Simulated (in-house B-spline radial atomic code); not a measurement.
Ionisation energies with and without relativity, with size and susceptibility from the Dirac run. Dirac energy differences include first-order Breit, QED and recoil terms. NIST's values go from ground level to ground level; the uncertainty of those that are theory runs from under 0.1 % in few-electron ions to several per cent in heavy many-electron ones. Computed with a radial B-spline atomic code at the basis-set limit: non-relativistic Hartree-Fock and Dirac-Hartree-Fock, averages of the configuration (point nuclei without relativity, finite nuclei with it).

For ions that NIST doesn't list, the configuration is carried over from the isoelectronic series.

Some pairs differ by more than the removed electron.

| ion | configuration | configuration after | ionisation non-relativistic (eV) | ionisation Dirac Breit and QED (eV) | tabulated value (eV) | tabulated kind | radius at density 0.001 (bohr) | diamagnetic susceptibility (10⁻⁶ cm³/mol) |
| --- | --- | --- | --- | --- | --- | --- | --- | --- |
| Co | [Ar] 3d7 4s2 | [Ar] 3d8 | 6.198 | 6.640 | 7.88101 | measured | 4.502 | -30.775 |
| Rh | [Kr] 4d8 5s1 | [Kr] 4d8 | 5.712 | 6.074 | 7.4589 | measured | 4.429 | -41.476 |
| Ir | [Xe] 4f14 5d7 6s2 | [Xe] 4f14 5d7 6s1 | 6.445 | 7.758 | 8.96702 | measured | 4.597 | -52.646 |
| Mt | [Rn] 5f14 6d7 7s2 | [Rn] 5f14 6d6 7s2 | 13.192 | 8.934 | - | - | 4.558 | -65.054 |

Cost: 16 timed runs behind this took 0.05 to 2.5 s of wall time each (median 0.71 s), on one thread (processor not recorded).
